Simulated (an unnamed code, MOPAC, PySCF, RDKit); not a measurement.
Pair of molecules: CH2O (SMILES C=O) (first 4 atoms) with GeH4 (SMILES [GeH4]); geometry from B3LYP-D3(BJ)/def2-TZVP, rigid monomers moved along the line of their centres of mass till O2···Ge5 is 2.94 Å.
(charge 0, multiplicity 1):
```xyz
9

C      0.39169    -0.27634    -0.19058
O      0.82726     0.51952     0.59447
H     -0.25214    -1.11790     0.12813
H      0.61156    -0.20924    -1.27283
Ge    -0.07746    -0.17601     3.30239
H     -0.64376    -1.15092     2.25641
H     -0.56407     1.24771     3.00952
H      1.45426    -0.23614     3.29889
H     -0.59514    -0.61063     4.68685
```

| level | interaction energy (kJ/mol) | minus MP2/CBS(aug-cc-pVDZ, aug-cc-pVTZ) + ΔCCSD(T)/aug-cc-pVDZ | cost |
|---|---|---|---|
| UFF | 14.2 | 19.7 | - |
| AM1 | 6.8 | 12.3 | - |
| PM7 | -4.8 | 0.7 | - |
| HF/3-21G (no counterpoise) | -13.0 | -7.5 | - |
| HF/6-31G* (no counterpoise) | 3.8 | 9.3 | - |
| HF/aug-cc-pVTZ | 8.4 | 13.9 | - |
| BP86/6-31G* (no counterpoise) | -0.3 | 5.2 | - |
| r2SCAN-D3(BJ)/def2-TZVPPD | -4.7 | 0.8 | ×2 |
| r2SCAN-D4/def2-TZVPPD | -4.5 | 1.1 | ×2 |
| PBE0/def2-TZVPPD | -0.1 | 5.5 | ×1 |
| M06-2X/6-31G* (no counterpoise) | -14.3 | -8.8 | - |
| MP2/aug-cc-pVDZ | -2.6 | 2.9 | - |
| CCSD/aug-cc-pVDZ | -0.6 | 4.9 | - |
| MP2/CBS(aug-cc-pVDZ, aug-cc-pVTZ) + ΔCCSD(T)/aug-cc-pVDZ | -5.5 | 0.0 | ×6 |

 The comparison column counts from a level with limits of its own.

The rows run from -14.3 (M06-2X/6-31G* (no counterpoise)) to 14.2 kJ/mol (UFF).

Counterpoise-corrected where a basis set is named; no monomer relaxation. Rows marked so take none. RDKit's UFF carries no charges.

Frozen-core correlation. Filled d and f shells under p-block atoms count as core. CBS: X⁻³ extrapolation of the correlation energy, Hartree–Fock from the larger set. Rows in 3-21G, 6-31G* carry no dispersion term and start afresh at each structure (6-31G* with six Cartesian d functions); the Pople sets are all-electron and without relativity. The state reached by AM1, PM7 isn't checked; PM7 holds dispersion and hydrogen-bond terms.

Codes used: the unnamed code with Gaussian orbitals; MOPAC for AM1, PM7 (differences of heats of formation); PySCF for 3-21G rows, 6-31G* rows, the dispersion terms; RDKit for the force fields.

Costs are rough ratios of core time to PBE/def2-TZVPPD (about 12 s over the structures, on one shared machine); a dash marks a level with no comparable run of its own.
